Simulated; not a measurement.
Cost and result for the atomization energy of CH10AlBSi2 (15 atoms, 15 bonds).

```json
{"atom": "B1", "x (Å)": "-0.273", "y (Å)": "-1.575", "z (Å)": "0.980"}
{"atom": "Si2", "x (Å)": "-0.641", "y (Å)": "0.002", "z (Å)": "0.056"}
{"atom": "C3", "x (Å)": "-1.565", "y (Å)": "1.432", "z (Å)": "0.840"}
{"atom": "Al4", "x (Å)": "1.795", "y (Å)": "-0.950", "z (Å)": "0.836"}
{"atom": "Si5", "x (Å)": "0.119", "y (Å)": "0.442", "z (Å)": "-2.109"}
{"atom": "H6", "x (Å)": "0.507", "y (Å)": "-2.386", "z (Å)": "0.445"}
{"atom": "H7", "x (Å)": "-0.599", "y (Å)": "-1.822", "z (Å)": "2.101"}
{"atom": "H8", "x (Å)": "-2.504", "y (Å)": "1.604", "z (Å)": "0.307"}
{"atom": "H9", "x (Å)": "-1.796", "y (Å)": "1.207", "z (Å)": "1.882"}
{"atom": "H10", "x (Å)": "-0.987", "y (Å)": "2.358", "z (Å)": "0.796"}
{"atom": "H11", "x (Å)": "2.603", "y (Å)": "-1.177", "z (Å)": "2.180"}
{"atom": "H12", "x (Å)": "2.561", "y (Å)": "-0.777", "z (Å)": "-0.546"}
{"atom": "H13", "x (Å)": "1.137", "y (Å)": "1.527", "z (Å)": "-2.121"}
{"atom": "H14", "x (Å)": "0.686", "y (Å)": "-0.785", "z (Å)": "-2.721"}
{"atom": "H15", "x (Å)": "-1.042", "y (Å)": "0.900", "z (Å)": "-2.924"}
```

The species carries charge 0 and has multiplicity 1. The bonds changed during the relaxation, so this is another structure than the one it started from. The geometry is a stationary point of PBE0-D4/def2-TZVP. Program: an electronic-structure code. All runs use 4 threads of an Arm Neoverse V2 on a shared host. Times are those of one run each, without the atoms' runs, and a repeat can differ threefold. Electronic energies, without spin–orbit coupling; frozen cores. CCSD(T)/CBS adds CCSD(T) − MP2 in def2-TZVPP to the MP2 limit, and its time is that of the two runs behind it. T1 = 0.013. B3LYP takes the VWN-RPA correlation (the form of Gaussian; ORCA's B3LYP/G).

CCSD(T)/CBS is a level of theory with its own doubt, some kJ/mol a heavy atom from the limit and from the frozen cores, so smaller differences don't rank the functionals.

```json
{"level": "PBE-D4/def2-TZVPP (with forces)", "functions": "328", "wall time": "3.6 s"}
{"level": "PBE0-D4/def2-TZVPP", "functions": "328", "wall time": "4.8 s"}
{"level": "r2SCAN-D4/def2-TZVPP (with forces)", "functions": "328", "wall time": "7 s"}
{"level": "B3LYP-D4/def2-TZVPP (with forces)", "functions": "328", "wall time": "8 s"}
{"level": "B2PLYP/def2-TZVPP", "functions": "328", "wall time": "8.5 s"}
{"level": "ωB97X-V/def2-TZVPP", "functions": "328", "wall time": "12 s"}
{"level": "ωB97M-V/def2-TZVPP (with forces)", "functions": "328", "wall time": "18 s"}
{"level": "MP2/def2-QZVPP", "functions": "624", "wall time": "41 s"}
{"level": "CCSD(T)/def2-TZVPP", "functions": "328", "wall time": "17 min"}
{"level": "CCSD(T)/CBS(def2)", "functions": "–", "wall time": "17 min"}
```

(1) What atomization energy does each give, and how far from CCSD(T)/CBS? (Estimate.)

Answers

(1) The calculation gave: 
| level | atomization (kJ/mol) | difference from CCSD(T)/CBS | per bond |
| --- | --- | --- | --- |
| PBE-D4/def2-TZVPP (with forces) | 4688.3 | 11.6 | 0.8 |
| PBE0-D4/def2-TZVPP | 4669.9 | -6.8 | -0.5 |
| r2SCAN-D4/def2-TZVPP (with forces) | 4712.7 | 36.0 | 2.4 |
| B3LYP-D4/def2-TZVPP (with forces) | 4676.7 | 0.0 | 0.0 |
| B2PLYP/def2-TZVPP | 4607.9 | -68.8 | -4.6 |
| ωB97X-V/def2-TZVPP | 4705.0 | 28.3 | 1.9 |
| ωB97M-V/def2-TZVPP (with forces) | 4685.4 | 8.7 | 0.6 |
| MP2/def2-QZVPP | 4621.7 | -55.0 | -3.7 |
| CCSD(T)/def2-TZVPP | 4571.2 | -105.5 | -7.0 |
| CCSD(T)/CBS(def2) | 4676.7 | 0.0 | 0.0 |

The D4 term adds +60.0 kJ/mol with B3LYP and +32.1 kJ/mol with PBE0; it sums over pairs of atoms, weighted by their polarisabilities, and B3LYP, whose exchange is more repulsive, gets the larger term. In def2-TZVPP, CCSD(T) changes the Hartree–Fock value by +1010.5 kJ/mol (the triples alone add +54.2 kJ/mol) and MP2 changes it by +998.5 kJ/mol; breaking electron pairs costs correlation energy, which Hartree–Fock lacks. From PBE to PBE0 (25 % exact exchange), in def2-TZVPP and without D4, the atomization energy moves by −13.4 kJ/mol: exact exchange takes away binding that semilocal exchange gives to molecules.
